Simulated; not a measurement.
`CO[Si](N)(F)Cl` + HCl → `CO[Si](F)(Cl)Cl` + NH₃ at 400 K and 1 bar (ligand exchange at the Si–N bond).

Calculated with an electronic-structure code (gas phase, PBE0-D4/def2-TZVP geometries, no zero-point term in ΔE). CBS: MP2 limit from def2 TZ/QZ plus the TZ coupled-cluster correction, frozen cores. This one scheme is used for every species. Each species was taken in one conformer, which may not be the lowest.

```csv
species,CCSD(T)/CBS energy (Eh),H − E (kJ/mol),S (J/(mol·K))
`CO[Si](N)(F)Cl`,-1019.79558,233.8,428.3
HCl,-460.38127,29.6,195.4
`CO[Si](F)(Cl)Cl`,-1423.67729,166.4,415.5
NH₃,-56.50880,104.2,203.1
```

H − E and S are ideal-gas, rigid-rotor, harmonic terms from PBE0-D4/def2-TZVP, for one conformer and one mirror image of each species. 1 Eh = 2625.50 kJ/mol, R = 8.31446 J/(mol·K).

Q: By hand: ΔE, ΔH, ΔS and ΔG.

A: ΔE = (-1423.67729) + (-56.50880) − (-1019.79558) − (-460.38127) = -0.00924 Eh = -24.3 kJ/mol. Δ(H − E) = 166.4 + 104.2 − 233.8 − 29.6 = 7.2, so ΔH = -17.1 kJ/mol. ΔS = 415.5 + 203.1 − 428.3 − 195.4 = -5.1 J/(mol·K). ΔG = -17.1 − 400 × (-5.1)/1000 = -15.1 kJ/mol.

Q: By hand: the equilibrium constant, and the temperature at which ΔG would vanish if ΔH and ΔS stayed fixed.

A: log₁₀ K = −ΔG/(RT ln 10) = 2.0. ΔG = 0 at ΔH/ΔS = 3353 K, far beyond where these terms or the molecules hold.

The number of gas molecules stays the same, so ΔS is small and ΔH decides. A doubt of 5 kJ/mol in ΔE shifts log₁₀ K by 0.7 here. Other conformers and mirror images would add mixing entropy, several J/(mol·K) or more a flexible species. Modes under 60 cm⁻¹, often nearly free rotors, make the harmonic entropy too high. These are equilibria of isolated gas molecules and say nothing of rates. Largest T1 diagnostic: 0.010 (customary marks: 0.02 for closed shells, 0.045 for open ones).

Wall times of runs on species here (2 to 11 atoms): PBE0-D4/def2-TZVP relaxation (4 runs), 0.65 to 45 s each; PBE0-D4/def2-TZVP vibrational analysis (4 runs), 1.5 s to 2.9 min each. They ran on 2 to 4 threads of AMD EPYC 7R13 or Arm Neoverse V2 (where recorded). Some hosts were shared with other jobs. The program was a development build.
